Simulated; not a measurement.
MgEt2 (C4H10Mg), relaxed as a singlet with RKS PBE-D4/def2-SVP, starting from the GFN1-xTB geometry. Force threshold 0.02 eV/Å.

Another isomer (singlet) lies 0.28 eV lower at PBE0-D4/def2-TZVP; other spin states weren't run for this one.

Start:

```
atom   x (Å)   y (Å)   z (Å)
  C1   0.797  -1.174  -1.613
  C2   0.693  -2.676  -1.354
  C3  -0.808   1.174   1.614
  C4  -0.685   2.675   1.354
 Mg5  -0.012  -0.004   0.000
  H6   1.849  -0.906  -1.765
  H7   0.266  -0.931  -2.541
  H8   1.118  -3.236  -2.196
  H9   1.242  -2.963  -0.452
 H10  -0.349  -2.988  -1.236
 H11  -0.278   0.926   2.542
 H12  -1.863   0.921   1.766
 H13  -1.097   3.242   2.197
 H14   0.361   2.973   1.230
 H15  -1.234   2.968   0.453
```

Question: Estimate the energy that the relaxation releases and the steps that it takes.

Answer: 9.0 kJ/mol, in 4 steps; 6 s on 4 threads of Arm Neoverse N1 on a shared host. No frequencies were taken in this run, so the end may be a saddle point.

Question: Does the start keep its bonding and symmetry?

Answer: By distances, no bond broke or formed. The bond that changes most is C3–Mg5, from 2.15 to 2.13 Å (atoms count from 1). Point group C2h at the start, C2h at the end, both within 0.05 Å; within 0.015 Å the end is C2.

Question: Predict the relaxed structure.

Answer: 
| atom | x (Å) | y (Å) | z (Å) |
| --- | --- | --- | --- |
| C1 | 0.781 | -1.193 | -1.580 |
| C2 | 0.707 | -2.719 | -1.380 |
| C3 | -0.790 | 1.194 | 1.579 |
| C4 | -0.699 | 2.718 | 1.381 |
| Mg5 | -0.007 | -0.002 | 0.000 |
| H6 | 1.839 | -0.886 | -1.748 |
| H7 | 0.255 | -0.911 | -2.522 |
| H8 | 1.133 | -3.292 | -2.236 |
| H9 | 1.260 | -3.054 | -0.476 |
| H10 | -0.338 | -3.078 | -1.257 |
| H11 | -0.270 | 0.904 | 2.522 |
| H12 | -1.853 | 0.898 | 1.743 |
| H13 | -1.121 | 3.295 | 2.236 |
| H14 | 0.350 | 3.066 | 1.261 |
| H15 | -1.247 | 3.060 | 0.476 |
Bond lengths: 2 × C–C 1.54 Å; 2 × C–Mg 2.13 Å; 10 × C–H 1.11 Å.
